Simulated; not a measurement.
A set of 12 reactions (redistribution), with CCSD(T)/CBS values in kJ/mol:

```json
{"reaction": "`O[SiH](O)[CH2][GeH3]` + `F[SiH](F)[SiH](Cl)Cl` → `O[SiH](O)[SiH](Cl)Cl` + `F[SiH](F)[CH2][GeH3]`", "ΔE": "-14.1"}
{"reaction": "`[ZnH][C]1=C[SiH2]1` + `FC([SiH3])Br` → `F[CH]([SiH3])[ZnH]` + `BrC1=C[SiH2]1`", "ΔE": "35.5"}
{"reaction": "`SCBCl` + `C[SiH](C)[GeH3]` → `CBCS` + `C[SiH](Cl)[GeH3]`", "ΔE": "-29.6"}
{"reaction": "`[SiH3]BOCS` + `C[SiH](Cl)I` → `C[SiH]([SiH3])I` + `SCOBCl`", "ΔE": "-17.2"}
{"reaction": "`C[O][Al]([OH])[CH2]Cl` + `[SiH3][SiH2][GeH3]` → `C[O][Al]([OH])[SiH3]` + `ClC[SiH2][GeH3]`", "ΔE": "4.4"}
{"reaction": "`[OH][Zr]([OH])([SH])[SH]` + `[SH][AlH][SH]` → `[OH][Zr]([SH])([SH])[SH]` + `[OH][AlH][SH]`", "ΔE": "17.2"}
{"reaction": "`[CH3][Al]([Cl])[BH]O` + `F[Si](F)([SiH3])Cl` → `OB[Si](F)(F)Cl` + `[CH3][Al]([SiH3])[Cl]`", "ΔE": "-26.5"}
{"reaction": "`C[NH][Al]1[BH][S]1` + `CO[SiH](C)Cl` → `[CH3][Al]1[BH][S]1` + `CN[SiH](Cl)OC`", "ΔE": "11.7"}
{"reaction": "`[OH][AlH][SiH2]P` + `C[Se]C` → `C[Se]P` + `C[SiH2][AlH][OH]`", "ΔE": "-31.8"}
{"reaction": "`I[SiH2]C1=NC1` + `[OH][Ti]([Cl])([Cl])[Cl]` → `O[SiH2]C1=NC1` + `[Cl][Ti]([Cl])([Cl])[I]`", "ΔE": "-25.9"}
{"reaction": "`CB[SiH2]S` + `C#CC[SeH]` → `CBC[SeH]` + `C#C[SiH2]S`", "ΔE": "-113.4"}
{"reaction": "`CB/N=[CH]\\[GaH2]` + `O[SiH](Cl)[SiH2]F` → `CB[SiH](O)Cl` + `F[SiH2]/N=[CH]/[GaH2]`", "ΔE": "15.6"}
```

Calculated with an electronic-structure code (gas phase, PBE0-D4/def2-TZVP geometries, no zero-point term in ΔE). CCSD(T)/CBS adds triple-zeta CCSD(T) − MP2 to the extrapolated MP2 energy (def2 sets, frozen cores). This one scheme is used for every species. Double bonds are as drawn, so ΔE can hold a change between cis and trans. DFT in def2-TZVPP. B3LYP here is the variant with VWN-RPA as its local correlation; programs differ in this. Elements past krypton have def2 core potentials. For Br, Ga, Ge, I, Se, Ti, Zr outer-core shells are correlated without core-valence functions, which leaves a few kJ/mol of doubt a bond. Scalar relativity is left out up to krypton. One conformer a species, not always the lowest. Close contacts that the SMILES don't draw, and that count in the energies: S···B 2.15 Å in `CBCS`; Se···B 2.35 Å in `CBC[SeH]`; H···Ga 2.00 Å in `CB/N=[CH]\[GaH2]`; Ga···N 2.25 Å in `F[SiH2]/N=[CH]/[GaH2]`.

Task: Give the mean, mean absolute and largest difference (level minus CCSD(T)/CBS, kJ/mol) for: PBE-D4, r2SCAN-D4, PBE0-D4, B3LYP-D4, ωB97X-V, B2PLYP, PBE, r2SCAN, B3LYP, MP2/def2-TZVPP, SCS-MP2/def2-TZVPP, CCSD(T)/def2-TZVPP, SCS-MP2/def2-QZVPP, CCSD/CBS(def2). (An estimate is asked.)

Result: the program gave:
```csv
level,mean,mean absolute,largest
PBE-D4,1.0,5.6,13.7
r2SCAN-D4,0.0,3.2,6.1
PBE0-D4,1.4,5.2,12.3
B3LYP-D4,1.2,3.3,12.2
ωB97X-V,3.7,4.5,19.5
B2PLYP,-0.6,2.5,-10.9
PBE,1.5,5.5,13.5
r2SCAN,0.0,3.1,6.1
B3LYP,2.0,3.8,14.3
MP2/def2-TZVPP,-3.6,4.3,-21.0
SCS-MP2/def2-TZVPP,-1.5,2.7,-12.6
CCSD(T)/def2-TZVPP,0.2,1.6,3.8
SCS-MP2/def2-QZVPP,-1.6,2.5,-12.5
CCSD/CBS(def2),1.8,2.4,11.6
```

The largest T1 diagnostic in the set is 0.024, for `[OH][Ti]([Cl])([Cl])[Cl]` (customary mark 0.02).

CCSD(T)/CBS is a level of theory with its own doubt, and the functionals carry their triple-zeta basis error, so these figures describe this set and don't rank the functionals.

Wall times of runs on species here (5 to 14 atoms): PBE-D4/def2-TZVPP single point (48 runs), 1.2 to 5.5 s each on 2 to 4 threads, plus one NVIDIA H100 GPU for 5 of the runs; r2SCAN-D4/def2-TZVPP single point (48 runs), 1.9 to 9.5 s each on 2 to 4 threads, plus one NVIDIA H100 GPU for 5 of the runs; wB97X-V/def2-TZVPP single point (48 runs), 2.6 to 14 s each on 2 to 4 threads, plus one NVIDIA H100 GPU for 5 of the runs; CCSD(T)/def2-QZVPP single point, 12 s on one NVIDIA H100 GPU, with 2 threads; PBE0-D4/def2-TZVP relaxation (48 runs), 11 s to 3.3 min each on 2 to 4 threads, plus one NVIDIA H100 GPU for 6 of the runs; PBE0-D4/def2-TZVP vibrational analysis (30 runs), 43 s to 3.8 min each on 2 to 4 threads. They ran on various AMD EPYC, Arm Neoverse and Intel Xeon processors (where recorded). Some hosts and some GPUs were shared, and the program was a development build.
